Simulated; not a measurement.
Results of a calculation; reference values are marked as such.
The darmstadtium ion Ds16+, configuration [Xe] 4f14 5d10 5f(5/2: 6, 7/2: 7) 6s1 6p(1/2: 2, 3/2: 0) (not the ground configuration).

Code: a radial shooting solver on a logarithmic mesh with Libxc functionals. Model: Dirac Kohn-Sham, BLYP, spin-unpolarised, spherical densities, finite nucleus; Fermi nuclear charge, rms radius 6.05 fm (estimated from 0.836 A^(1/3) + 0.57 fm).

Energy parts (hartree):
part                        energy
total                  -44982.5406
kinetic                 62946.2685
electron-nucleus      -122352.7461
Hartree                 15091.6166
exchange-correlation     -667.6796

Orbitals (lengths in bohr, moments of r in powers of bohr; <r^-3> diverges for s and p1/2; r(90%) holds 90 % of the orbital's charge):
| orbital | occ. | eigenvalue (hartree) | <r^-3> | r(90%) | <r^4> |
|---|---|---|---|---|---|
| 1s1/2 | 2 | -6707.220 | - | 0.0193 | 7.020e-08 |
| 2s1/2 | 2 | -1359.307 | - | 0.0673 | 8.524e-06 |
| 2p1/2 | 2 | -1324.198 | - | 0.0569 | 4.479e-06 |
| 2p3/2 | 4 | -964.5210 | 69100 | 0.0743 | 0.00001273 |
| 3s1/2 | 2 | -370.1323 | - | 0.164 | 0.0003062 |
| 3p1/2 | 2 | -352.8825 | - | 0.156 | 0.0002476 |
| 3p3/2 | 4 | -266.2968 | 18620 | 0.188 | 0.0005255 |
| 3d3/2 | 4 | -239.0548 | 3370 | 0.166 | 0.0003173 |
| 3d5/2 | 6 | -223.9085 | 2278 | 0.175 | 0.0003848 |
| 4s1/2 | 2 | -112.2177 | - | 0.340 | 0.005773 |
| 4p1/2 | 2 | -103.8002 | - | 0.337 | 0.005574 |
| 4p3/2 | 4 | -79.30449 | 5414 | 0.396 | 0.01066 |
| 4d3/2 | 4 | -66.13445 | 955.6 | 0.393 | 0.01016 |
| 4d5/2 | 6 | -62.09642 | 623.2 | 0.409 | 0.01189 |
| 4f5/2 | 6 | -44.78997 | 168.6 | 0.392 | 0.009883 |
| 4f7/2 | 8 | -43.61032 | 153.2 | 0.399 | 0.01063 |
| 5s1/2 | 2 | -36.39023 | - | 0.660 | 0.08428 |
| 5p1/2 | 2 | -32.65825 | - | 0.677 | 0.09230 |
| 5p3/2 | 4 | -25.68971 | 1538 | 0.792 | 0.1735 |
| 5d3/2 | 4 | -20.20820 | 245.6 | 0.851 | 0.2276 |
| 5d5/2 | 6 | -19.19304 | 157.4 | 0.885 | 0.2660 |
| 5f5/2 | 6 | -12.69090 | 32.63 | 1.04 | 0.4891 |
| 5f7/2 | 7 | -12.46898 | 29.35 | 1.06 | 0.5246 |
| 6s1/2 | 1 | -14.46259 | - | 1.28 | 1.181 |
| 6p1/2 | 2 | -13.02890 | - | 1.34 | 1.438 |
| 6p3/2 | 0 | -11.19588 | 414.1 | 1.54 | 2.502 |

The highest occupied level is 5f7/2 at -339.30 eV. Summed over all electrons, <r^2> = 19.83 bohr^2, which gives a Langevin (diamagnetic) susceptibility term of -15.7 x 10^-6 cm^3/mol. The electron density at the nucleus is 2.917e+07 e/bohr^3.

The run behind this took 0.49 s of wall time on one thread (processor not recorded).
